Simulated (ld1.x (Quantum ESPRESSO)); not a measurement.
Reading a pseudo-wave (polonium (Po))

Columns: radius, all-electron u(r) and pseudo u(r) of the 6s shell (level -17.89 eV) of polonium in the configuration [Kr] 4d10 4f14 5s2 5p6 5d10 6s1 6p5; PBE, scalar-relativistic, ultrasoft scheme, ld1.x (Quantum ESPRESSO) 7.5.

| r (bohr) | all-electron | pseudo |
| --- | --- | --- |
| 0.108 | 0.1801 | 0.4054 |
| 0.215 | -0.1253 | 0.7413 |
| 0.322 | -0.2586 | 0.9606 |
| 0.430 | 0.0362 | 1.0373 |
| 0.538 | 0.3250 | 0.9705 |
| 0.645 | 0.4280 | 0.7903 |
| 0.752 | 0.3610 | 0.5389 |
| 0.860 | 0.1885 | 0.2590 |
| 0.968 | -0.0255 | -0.0086 |
| 1.075 | -0.2353 | -0.2381 |
| 1.182 | -0.4195 | -0.4241 |
| 1.290 | -0.5690 | -0.5703 |
| 1.398 | -0.6802 | -0.6802 |
| 1.505 | -0.7556 | -0.7556 |
| 1.612 | -0.8008 | -0.8008 |
| 1.720 | -0.8214 | -0.8214 |
| 1.828 | -0.8221 | -0.8221 |
| 1.935 | -0.8076 | -0.8076 |
| 2.042 | -0.7820 | -0.7820 |
| 2.150 | -0.7481 | -0.7481 |
| 2.258 | -0.7087 | -0.7087 |
| 2.365 | -0.6665 | -0.6665 |
| 2.472 | -0.6226 | -0.6226 |
| 2.580 | -0.5779 | -0.5779 |
| 2.688 | -0.5338 | -0.5338 |
| 2.795 | -0.4913 | -0.4913 |

Problem. How many radial nodes do the two functions have?

Solution. The all-electron 6s function has n − l − 1 = 5 (the table is too coarse to show those close to the nucleus); the pseudo-wave has 1, since 1 lower shell of the same l stays in the valence.

Problem. At about which radius was the pseudo-wave matched?

Solution. 1.40 bohr, where the columns begin to agree (steps of 0.11 bohr).

Problem. Is the pseudo-wave norm-conserving?

Solution. No, it belongs to an ultrasoft set: the norm inside the radius is not constrained, and the difference is carried by the augmentation charge.

Run time: the calculation behind this took 1.9 s of wall time on one thread (processor not recorded).
